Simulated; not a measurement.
Question: The mean radii <r> (bohr) of the occupied orbitals of an atom or ion are listed with their occupations. Method: scalar-relativistic Kohn-Sham, PBEsol, spin-polarised, spherical densities, finite nucleus; Fermi nuclear charge, rms radius of each element as measured or else 0.836 A^(1/3) + 0.57 fm; computed with a radial shooting solver on a logarithmic mesh with Libxc functionals.

orbital  occ.      <r>
1s up       1  0.01181
1s down     1  0.01181
2s up       1  0.04950
2s down     1  0.04950
2p up       3  0.04750
2p down     3  0.04750
3s up       1   0.1279
3s down     1   0.1279
3p up       3   0.1343
3p down     3   0.1343
3d up       5   0.1228
3d down     5   0.1228
4s up       1   0.2726
4s down     1   0.2725
4p up       3   0.2967
4p down     3   0.2965
4d up       5   0.3043
4d down     5   0.3040
4f up       7   0.2898
4f down     7   0.2893
5s up       1   0.5179
5s down     1   0.5169
5p up       3   0.5654

Name the element and its charge. Open shells, if any, are filled with parallel spins first.

Answer: Z = 101, mendelevium, charge +36: Md36+ in [Kr] 4d10 4f14 5s2 5p3. The 1s radius gives Z: for a bare nucleus <r> = (2 gamma + 1)/(2Z) with gamma = sqrt(1 - (Z/c)^2), 0.01164 bohr for Z = 101, and screening makes it slightly larger (0.01181 here). The occupations add up to 65, and the charge is Z minus that.

Run time: the calculation behind this took 0.25 s on one thread (processor not recorded).
